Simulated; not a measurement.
Reactions of CH8SSi2 (`C[SiH2]S[SiH3]`).

Program: an electronic-structure code. Geometries: PBE0-D4/def2-TZVP. ΔE: electronic, gas phase. CCSD(T)/CBS adds triple-zeta CCSD(T) − MP2 to the extrapolated MP2 energy (def2 sets, frozen cores). This one scheme is used for every species, atoms too. DFT in def2-TZVPP. No spin–orbit coupling; open shells (•) take unrestricted orbitals. Spin–orbit coupling would lower the free atoms: a little for F. For Se outer-core shells are correlated without core-valence functions, so the limit isn't a true one: a few kJ/mol of doubt a bond, and 10 to 20 or more in all where bonds break to atoms. Scalar relativity is left out up to krypton. One conformer a species, not always the lowest. Close contacts that the SMILES don't draw, and that count in the energies: H···Al 1.98 Å in `[CH3][AlH][SiH2]S[SiH3]`.

```json
{"reaction": "`C[SiH2]S[SiH3]` + `C=N` → `C=N[SiH2]C` + `[SiH3]S`", "CCSD(T)/CBS(def2) (kcal/mol)": "7.2"}
{"reaction": "`C[SiH2]S[SiH3]` + CH₃OH → `CO[SiH2]S[SiH3]` + CH₄", "CCSD(T)/CBS(def2) (kcal/mol)": "?"}
{"reaction": "`C[SiH2]S[SiH3]` + `[CH3][AlH][C](=N)[SeH]` → `[CH3][AlH][SiH2]S[SiH3]` + `CC(=N)[SeH]`", "CCSD(T)/CBS(def2) (kcal/mol)": "2.4"}
{"reaction": "`C[SiH2]S[SiH3]` + F• → `C[SiH2]S[SiH2]`• + H–F", "CCSD(T)/CBS(def2) (kcal/mol)": "?"}
{"reaction": "`C[SiH2]S[SiH3]` + `C=C(O)F` → `C=C(F)O[SiH2]C` + `[SiH3]S`", "CCSD(T)/CBS(def2) (kcal/mol)": "?"}
{"reaction": "`C[SiH2]S[SiH3]` → `C[SiH2][SiH2]S`", "CCSD(T)/CBS(def2) (kcal/mol)": "15.9"}
{"reaction": "`C[SiH2]S[SiH3]` + `CBOCC` → `CCO[SiH2]C` + `CBS[SiH3]`", "CCSD(T)/CBS(def2) (kcal/mol)": "8.1"}
{"reaction": "`C[SiH2]S[SiH3]` + `NB(O)F` → `C[SiH2]OB(N)F` + `[SiH3]S`", "CCSD(T)/CBS(def2) (kcal/mol)": "-8.9"}
{"reaction": "`C[SiH2]S[SiH3]` + `COC(O)S` → `CO[SiH2]S[SiH3]` + `CC(O)S`", "CCSD(T)/CBS(def2) (kcal/mol)": "-24.9"}
{"reaction": "`C[SiH2]S[SiH3]` + `[SiH3]`• → `C[SiH2]S[SiH2]`• + SiH₄", "CCSD(T)/CBS(def2) (kcal/mol)": "-1.9"}
```

**Question.** Fill in the missing values. (Estimate.)

**Answer.** The program gave: `C[SiH2]S[SiH3]` + CH₃OH → `CO[SiH2]S[SiH3]` + CH₄: -25.0 kcal/mol; `C[SiH2]S[SiH3]` + F• → `C[SiH2]S[SiH2]`• + H–F: -47.1 kcal/mol; `C[SiH2]S[SiH3]` + `C=C(O)F` → `C=C(F)O[SiH2]C` + `[SiH3]S`: -6.2 kcal/mol.

Largest T1 diagnostic: 0.015, for `[SiH3]`•.

Wall-clock times of runs on species here (2 to 15 atoms): PBE0-D4/def2-TZVPP single point (24 runs), 0.15 to 13 s each on 2 to 4 threads, plus one NVIDIA H100 GPU for 3 of the runs; PBE0-D4/def2-TZVP relaxation (24 runs), 0.76 s to 1.7 min each on 2 to 4 threads, plus one NVIDIA H100 GPU for 4 of the runs; CCSD(T)/def2-TZVPP single point (24 runs), 0.25 s to 14 min each on 2 to 4 threads, plus one NVIDIA H100 GPU for 4 of the runs; PBE0-D4/def2-TZVP vibrational analysis (19 runs), 1.2 s to 5 min each on 2 to 4 threads, plus one NVIDIA H100 GPU for one of the runs. They ran on various AMD EPYC, Arm Neoverse and Intel Xeon processors (where recorded). Some hosts and some GPUs were shared, and the program was a development build.
